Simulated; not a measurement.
One reagent, a row of partners

Four-centre ligand exchange: H₂ meets different compounds of Si. Each row is one chosen step, not always the lowest open to these reactants.

Gas-phase electronic energies, without zero-point energy, by CCSD(T) at an estimated basis limit (MP2 extrapolated from triple and quadruple zeta, plus CCSD(T) − MP2 in triple zeta); the program, def2-TZVPP and QZVPP, frozen cores, on PBE0-D4/def2-TZVP structures. Extrapolation: Hartree–Fock as exp(−7.88 √X), correlation as X^−2.97. All energies, in kJ/mol, count from the separated reactants, without counterpoise correction; the start and end structures are the complexes reached by relaxing down from the saddle, and deeper ones may exist. Brackets give SMILES, or, where every atom is bracketed, only which atoms are joined. Steps whose reference was doubtful or whose search ended elsewhere are left out.

| reactants | products | broken | formed | start structure | saddle | end structure |
| --- | --- | --- | --- | --- | --- | --- |
| Si₂H₄Cl₂ ([SiH3][SiH]([Cl])[Cl]) + H₂ | SiH₂Cl₂ ([Cl][SiH2][Cl]) + SiH₄ | H–H, Si–Si | H–Si, H–Si | -2.6 | ? | -25.2 |
| Si₂H₆SO ([SiH3][O][SiH2][SH]) + H₂ | Si₂H₆O ([SiH3][O][SiH3]) + H₂S | H–H, S–Si | H–S, H–Si | -2.3 | 237.1 | 40.2 |
| SiHCl₃ ([Cl][SiH]([Cl])[Cl]) + H₂ | SiH₂Cl₂ ([Cl][SiH2][Cl]) + HCl | Cl–Si, H–H | Cl–H, H–Si | -2.0 | 238.1 | 67.6 |
| SiH₂OF₂ ([OH][SiH]([F])[F]) + H₂ | SiH₂F₂ ([F][SiH2][F]) + H₂O | H–H, O–Si | H–O, H–Si | -3.9 | 252.7 | 85.7 |
| CH₅ClOSi ([CH3][O][SiH2][Cl]) + H₂ | CH₆OSi ([CH3][O][SiH3]) + HCl | Cl–Si, H–H | Cl–H, H–Si | -3.2 | 218.2 | 89.1 |
| SiH₃O₃F ([OH][Si]([OH])([OH])[F]) + H₂ | SiH₄O₃ ([OH][SiH]([OH])[OH]) + HF | F–Si, H–H | F–H, H–Si | -3.7 | 250.4 | 124.4 |

Problem. What is the height of the saddle for Si₂H₄Cl₂ ([SiH3][SiH]([Cl])[Cl]) + H₂? (An estimate is asked for; the value comes from the calculation.)

Solution. By the calculation: 287.3 kJ/mol relative to the separated reactants, the highest of the series; above its start structure the barrier is 287.3 − (-2.6) ≈ 289.9 kJ/mol.

T1 diagnostic: at most 0.014.

For scale, one of the runs: CCSD(T)/def2-TZVPP, 269 basis functions, launched by `dft run in.yaml --threads 4 --pin off --events-out ev --progress --plain --max-ram 9574MiB`. Hardware: 4 CPU threads of an Arm Neoverse V2, shared host. Wall time 2.2 min; peak host memory 6.3 GiB.
